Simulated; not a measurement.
Computed with an electronic-structure code on PBE0-D4/def2-TZVP structures; ΔE is electronic, products minus reactants. CBS: MP2 limit from def2 TZ/QZ plus the TZ coupled-cluster correction, frozen cores. DFT in def2-TZVPP. Each species was taken in one conformer, which may not be the lowest.

Reaction (isomerisation): `BOCCC` → `CCB(C)O`

`BOCCC`:

Cartesian coordinates in Å:
```
B -1.906 -0.282 1.818
O -1.133 -0.908 0.922
C -0.590 -0.240 -0.207
C 0.916 -0.155 -0.102
C 1.531 0.484 -1.335
H -2.300 -0.931 2.744
H -2.178 0.882 1.676
H -1.030 0.760 -0.293
H -0.875 -0.817 -1.092
H 1.314 -1.163 0.046
H 1.176 0.419 0.793
H 1.156 1.500 -1.486
H 2.617 0.542 -1.247
H 1.302 -0.091 -2.236
```

`CCB(C)O`:

Z-matrix (Å, degrees):
```
C
C 1 1.523
H 1 1.095 2 111.6
H 1 1.095 2 111.7 3 -120.5
H 1 1.092 2 112.2 3 119.9
B 2 1.580 1 116.7 3 60.3
H 2 1.099 1 110.0 3 -177.3
H 2 1.098 1 110.3 3 -63.3
O 6 1.363 2 121.0 1 3.8
C 6 1.569 2 122.0 1 -175.3
H 9 0.962 6 112.7 2 -1.0
H 10 1.097 6 109.0 2 78.9
H 10 1.093 6 112.5 2 -38.3
H 10 1.092 6 112.7 2 -162.2
```

CCSD(T)/CBS gives -127.7 kJ/mol.

(1) Another level gave -134.2 kJ/mol. Which?
A. HF/def2-TZVPP
B. ωB97X-V/def2-TZVPP
C. r2SCAN-D4/def2-TZVPP
D. ωB97M-V/def2-TZVPP

Largest T1 diagnostic among the species: 0.012.

Answers

(1) C. r2SCAN-D4 -134.2, ωB97X-V -122.7, HF/def2-TZVPP -110.0, ωB97M-V -129.6 kJ/mol.

In def2-TZVPP, CCSD(T) changes the Hartree–Fock value by −15.2 kJ/mol (the triples alone add −0.5 kJ/mol) and MP2 changes it by −20.6 kJ/mol.

CCSD(T)/CBS has its own doubt, a few kJ/mol and more with outer-core shells, so smaller differences from it don't rank the levels.

Wall-clock times of runs on species here (14 atoms): PBE0-D4/def2-TZVPP single point (2 runs), 2.4 to 3 s each; r2SCAN-D4/def2-TZVPP single point (2 runs), 4.1 to 5.5 s each; B97M-V/def2-TZVPP single point, 9.5 s; wB97M-V/def2-TZVPP single point (2 runs), 10 to 12 s each; PBE0-D4/def2-TZVP vibrational analysis, 3.1 min; CCSD(T)/def2-TZVPP single point (2 runs), 3.1 to 4.1 min each. They ran on 4 threads of Arm Neoverse V2. The hosts were shared, so the times are rough. The program was a development build.
